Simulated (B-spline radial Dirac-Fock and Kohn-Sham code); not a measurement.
**X-ray scattering factor of Ho⁵⁵⁺**

System: the Ho⁵⁵⁺ ion, [Ne] 3s2.

Input file task.json (cfg lists n, l and occupation; rrms is the nuclear radius in fm):

```json
{"items": [{
  "Z": 67,
  "q": 55,
  "cfg": [[1, 0, 2], [2, 0, 2], [2, 1, 6], [3, 0, 2]],
  "A": 165,
  "rrms": 5.2022,
  "do": ["scatter"],
  "s": [0.0, 0.05, 0.06, 0.08, 0.1, 0.13, 0.16, 0.21, 0.26, 0.34, 0.43, 0.55, 0.69, 0.88, 1.12, 1.43, 1.82, 2.32, 2.95, 3.76, 4.78, 6.08, 7.74],
  "pz": [0, 0.1, 0.2, 0.3, 0.4, 0.5, 0.6, 0.8, 1.0, 1.2, 1.4, 1.6, 1.8, 2.0, 2.5, 3.0, 4.0, 5.0, 7.0, 10.0, 15.0, 20.0, 30.0, 40.0, 60.0, 100.0],
  "hv_scatter": [1000, 2000, 5000, 8047.8, 10000, 20000, 200000, 500000]
}]}
```

Command: `python xray_run.py task.json out`

The computed values come from a radial B-spline solver: Dirac-Fock densities. f₀ is the Fourier transform of the spherical electron density, S the Waller-Hartree incoherent function, and s = sin θ/λ. The electron scattering factor follows from the Mott-Bethe formula f_e = 0.023934 Å⁻¹·(Z − f₀)/s².

```csv
s (Å⁻¹),f₀,S,f_e (Å)
0,12.000,0.000,–
0.05,11.997,0.005,526.576
0.06,11.996,0.007,365.686
0.08,11.992,0.012,205.711
0.1,11.988,0.019,131.665
0.13,11.980,0.033,77.920
0.16,11.970,0.050,51.449
0.21,11.948,0.085,29.878
0.26,11.921,0.130,19.501
0.34,11.866,0.219,11.415
0.43,11.787,0.344,7.147
0.55,11.656,0.546,4.379
0.69,11.468,0.823,2.792
0.88,11.161,1.248,1.726
1.12,10.706,1.816,1.074
1.43,10.046,2.530,0.667
1.82,9.174,3.324,0.418
2.32,8.102,4.190,0.262
2.95,6.922,5.176,0.165
3.76,5.670,6.362,0.104
4.78,4.371,7.633,0.066
6.08,3.081,8.852,0.041
7.74,2.052,9.836,0.026
```

f₀ starts at the number of electrons, 12, and has fallen to half at s ≈ 3.55 Å⁻¹. The sum of ⟨r²⟩ over the electrons is 0.1597 bohr². For an ion f_e diverges as s goes to zero, because of the net charge.
